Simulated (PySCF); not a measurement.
Isomers of C7H10O2S.

All values: PBE0/pcSseg-1 (PySCF) at GFN2-xTB geometries, gas phase, one conformer each.

(1) Rank by the lowest IAO charge on any atom, lowest value first.
A. `[CH3:1][CH2:2][CH2:3][C:4]1=[CH:5][CH:6]=[CH:7][S:8]1(=[O:9])=[O:10]` with C1–C2–C3–C4 -62°, C2–C3–C4–C5 123°
B. `[CH3:1][C:2](=[O:3])[O:4][C@@:5]1([CH3:6])[CH2:7][CH2:8][C:9]1=[S:10]` with C1–C2–O4–C5 180°, C2–O4–C5–C6 -72°, O4–C5–C7–C8 122°, C5–C7–C8–C9 -8°, C7–C8–C9–S10 -170°, O4–C5–C9–C8 -126°
C. `[CH2:1]=[CH:2][CH2:3][O:4][C@@H:5]1[CH2:6][CH:7]=[CH:8][S@@:9]1=[O:10]` with C1–C2–C3–O4 140°, C2–C3–O4–C5 175°, C3–O4–C5–C6 -176°, O4–C5–C6–C7 -146°, C5–C6–C7–C8 14°, C7–C8–S9–O10 94°, O4–C5–S9–C8 143°

(2) Rank by dipole moment, highest first.
A. `[CH3:1][CH2:2][CH2:3][C:4]1=[CH:5][CH:6]=[CH:7][S:8]1(=[O:9])=[O:10]` with C1–C2–C3–C4 -62°, C2–C3–C4–C5 123°
B. `[CH2:1]=[CH:2][C@H:3]1[CH2:4][CH:5]=[CH:6][S:7](=[O:8])(=[O:9])[CH2:10]1` with C1–C2–C3–C4 120°, C2–C3–C4–C5 177°, C3–C4–C5–C6 -14°, C5–C6–S7–O8 -133°, C6–S7–C10–C3 51°
C. `[CH2:1]=[CH:2][CH2:3][O:4][C@@H:5]1[CH2:6][CH:7]=[CH:8][S@@:9]1=[O:10]` with C1–C2–C3–O4 140°, C2–C3–O4–C5 175°, C3–O4–C5–C6 -176°, O4–C5–C6–C7 -146°, C5–C6–C7–C8 14°, C7–C8–S9–O10 94°, O4–C5–S9–C8 143°
D. `[O:1]=[S:2]1(=[O:3])[CH:4]=[CH:5][CH2:6][C@H:7]1[CH:8]1[CH2:9][CH2:10]1` with C6–C7–C8–C9 -88°, O1–S2–C4–C5 100°, C4–C5–C6–C7 16°, C5–C6–C7–C8 -143°, C7–C8–C9–C10 -109°
E. `[CH:1]#[C:2][C@@H:3]1[CH2:4][S:5](=[O:6])(=[O:7])[CH2:8][C@@H:9]1[CH3:10]` with C2–C3–C4–S5 -161°, C3–C4–S5–O6 126°, C4–S5–C8–C9 19°, S5–C8–C9–C10 79°
F. `[CH3:1][C:2](=[O:3])[O:4][C@@:5]1([CH3:6])[CH2:7][CH2:8][C:9]1=[S:10]` with C1–C2–O4–C5 180°, C2–O4–C5–C6 -72°, O4–C5–C7–C8 122°, C5–C7–C8–C9 -8°, C7–C8–C9–S10 -170°, O4–C5–C9–C8 -126°

(3) Rank by the highest IAO charge on any atom, highest value first.
A. `[CH2:1]=[CH:2][CH2:3][O:4][C@@H:5]1[CH2:6][CH:7]=[CH:8][S@@:9]1=[O:10]` with C1–C2–C3–O4 140°, C2–C3–O4–C5 175°, C3–O4–C5–C6 -176°, O4–C5–C6–C7 -146°, C5–C6–C7–C8 14°, C7–C8–S9–O10 94°, O4–C5–S9–C8 143°
B. `[CH2:1]=[C:2]([CH3:3])[C@@H:4]1[CH:5]=[CH:6][S:7](=[O:8])(=[O:9])[CH2:10]1` with C1–C2–C4–C5 -131°, C2–C4–C5–C6 -109°, C5–C6–S7–O8 106°, C6–S7–C10–C4 15°, C2–C4–C10–S7 104°
C. `[CH3:1][C:2](=[O:3])[O:4][C@@:5]1([CH3:6])[CH2:7][CH2:8][C:9]1=[S:10]` with C1–C2–O4–C5 180°, C2–O4–C5–C6 -72°, O4–C5–C7–C8 122°, C5–C7–C8–C9 -8°, C7–C8–C9–S10 -170°, O4–C5–C9–C8 -126°
D. `[CH:1]#[C:2][C@@H:3]1[CH2:4][S:5](=[O:6])(=[O:7])[CH2:8][C@@H:9]1[CH3:10]` with C2–C3–C4–S5 -161°, C3–C4–S5–O6 126°, C4–S5–C8–C9 19°, S5–C8–C9–C10 79°

Answers

(1) C (-0.894 e), A (-0.865 e), B (-0.477 e).

(2) B (5.51 D), D (5.15 D), E (4.82 D), A (4.47 D), C (3.95 D), F (0.97 D).

(3) B (+1.984 e), D (+1.967 e), A (+1.019 e), C (+0.528 e).

All values together:

| SMILES | μ (D) | HOMO (eV) | LUMO (eV) | lowest IAO charge (e) | highest IAO charge (e) | lowest Hirshfeld charge (e) | highest Hirshfeld charge (e) |
| --- | --- | --- | --- | --- | --- | --- | --- |
| C=CCO[C@@H]1CC=C[S@@]1=O | 3.95 | -6.43 | -0.72 | -0.894 (O) | +1.019 (S) | -0.370 (O) | +0.292 (S) |
| C#C[C@@H]1CS(=O)(=O)C[C@@H]1C | 4.82 | -8.05 | 0.49 | -0.891 (O) | +1.967 (S) | -0.329 (O) | +0.524 (S) |
| C=C(C)[C@@H]1C=CS(=O)(=O)C1 | 4.96 | -7.65 | -1.02 | -0.882 (O) | +1.984 (S) | -0.327 (O) | +0.516 (S) |
| CCCC1=CC=CS1(=O)=O | 4.47 | -7.42 | -2.25 | -0.865 (O) | +1.979 (S) | -0.313 (O) | +0.514 (S) |
| O=S1(=O)C=CC[C@H]1C1CC1 | 5.15 | -7.85 | -0.74 | -0.886 (O) | +1.971 (S) | -0.328 (O) | +0.507 (S) |
| C=C[C@H]1CC=CS(=O)(=O)C1 | 5.51 | -7.94 | -0.81 | -0.891 (O) | +1.999 (S) | -0.329 (O) | +0.511 (S) |
| CC(=O)O[C@@]1(C)CCC1=S | 0.97 | -6.55 | -2.33 | -0.477 (C) | +0.528 (C) | -0.254 (O) | +0.223 (C) |

Conformers: `[CH2:1]=[CH:2][CH2:3][O:4][C@@H:5]1[CH2:6][CH:7]=[CH:8][S@@:9]1=[O:10]` with C1–C2–C3–O4 140°, C2–C3–O4–C5 175°, C3–O4–C5–C6 -176°, O4–C5–C6–C7 -146°, C5–C6–C7–C8 14°, C7–C8–S9–O10 94°, O4–C5–S9–C8 143°; `[CH:1]#[C:2][C@@H:3]1[CH2:4][S:5](=[O:6])(=[O:7])[CH2:8][C@@H:9]1[CH3:10]` with C2–C3–C4–S5 -161°, C3–C4–S5–O6 126°, C4–S5–C8–C9 19°, S5–C8–C9–C10 79°; `[CH2:1]=[C:2]([CH3:3])[C@@H:4]1[CH:5]=[CH:6][S:7](=[O:8])(=[O:9])[CH2:10]1` with C1–C2–C4–C5 -131°, C2–C4–C5–C6 -109°, C5–C6–S7–O8 106°, C6–S7–C10–C4 15°, C2–C4–C10–S7 104°; `[CH3:1][CH2:2][CH2:3][C:4]1=[CH:5][CH:6]=[CH:7][S:8]1(=[O:9])=[O:10]` with C1–C2–C3–C4 -62°, C2–C3–C4–C5 123°; `[O:1]=[S:2]1(=[O:3])[CH:4]=[CH:5][CH2:6][C@H:7]1[CH:8]1[CH2:9][CH2:10]1` with C6–C7–C8–C9 -88°, O1–S2–C4–C5 100°, C4–C5–C6–C7 16°, C5–C6–C7–C8 -143°, C7–C8–C9–C10 -109°; `[CH2:1]=[CH:2][C@H:3]1[CH2:4][CH:5]=[CH:6][S:7](=[O:8])(=[O:9])[CH2:10]1` with C1–C2–C3–C4 120°, C2–C3–C4–C5 177°, C3–C4–C5–C6 -14°, C5–C6–S7–O8 -133°, C6–S7–C10–C3 51°; `[CH3:1][C:2](=[O:3])[O:4][C@@:5]1([CH3:6])[CH2:7][CH2:8][C:9]1=[S:10]` with C1–C2–O4–C5 180°, C2–O4–C5–C6 -72°, O4–C5–C7–C8 122°, C5–C7–C8–C9 -8°, C7–C8–C9–S10 -170°, O4–C5–C9–C8 -126°.

Time and hardware: 7 timed runs behind this (PBE0/pcSseg-1 NMR shielding; inputs of 20 atoms) needed 46 s to 2.5 min of wall time each (median 78 s), on one thread of Arm Neoverse V1 or Intel Xeon at 2.5 GHz (where recorded). Some hosts were shared, so the times are rough.
